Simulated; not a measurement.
Z-matrix (Å, degrees):
```
Al
Se 1 2.577
C 1 1.962 2 53.7
H 1 1.584 2 109.7 3 111.7
H 1 1.586 2 110.3 3 -107.5
Si 2 2.269 1 79.9 3 42.4
H 3 1.087 1 128.0 2 105.9
H 6 1.479 2 113.9 1 -155.2
H 6 1.477 2 117.0 1 68.7
```

The species carries charge 0 and has multiplicity 1. The bonds changed during the relaxation, so this is another structure than the one it started from.

Question: List the r2SCAN/def2-TZVPP orbital energies in eV (the Gaussian-basis code of the program). (Estimate.)

Answer: The calculation gave: Occupied: -12334.61, -1792.02, -1575.24, -1516.48, -1412.49, -1412.45, -1412.42, -273.89, -211.34, -154.81, -154.68, -154.55, -142.46, -110.00, -97.39, -97.28, -97.26, -70.32, -70.15, -70.11, -55.15, -55.14, -55.04, -54.93, -54.92, -20.13, -15.84, -13.58, -11.41, -10.28, -9.48, -8.33, -8.02, -7.30, -7.05, -6.51. Lowest empty: -1.87, -1.54, -0.52, 0.14, 0.44, 0.64, 1.56, 1.78.
